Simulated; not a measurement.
Results of a calculation; reference values are marked as such.
Question: All-electron atom: the radon ion Rn3.2+ in [Hg] 6p2.8 (fractional occupations, a model configuration). Code: a radial shooting solver on a logarithmic mesh with Libxc functionals. Model: scalar-relativistic Kohn-Sham, PBEsol, spin-unpolarised, spherical densities, finite nucleus; Fermi nuclear charge, rms radius 5.6915 fm. Some entries of the table are withheld. Estimate them.

orbital  occ.  eigenvalue (Ry)  r(max) (bohr)
1s          2        -7243.542       0.009131
2s          2        -1321.255        0.05344
2p          6        -1121.419        0.04491
3s          2              (1)         0.1508
3p          6        -269.3936         0.1519
3d         10              (2)         0.1239
4s          2        -79.57054         0.3376
4p          6        -61.04864         0.3577
4d         10        -40.65835            (3)
4f         14        -18.42907         0.3206
5s          2        -17.28845         0.7195
5p          6        -11.86832         0.8003
5d         10         -5.86062         0.9339
6s          2         -3.90895          1.613
6p        2.8              (4)          1.932

Answer: 
(1) 3s eigenvalue (Ry): -325.9298
(2) 3d eigenvalue (Ry): -215.0610
(3) 4d r(max) (bohr): 0.3622
(4) 6p eigenvalue (Ry): -2.69388

Time and hardware: the run behind this took 0.2 s of wall time on one thread (processor not recorded).
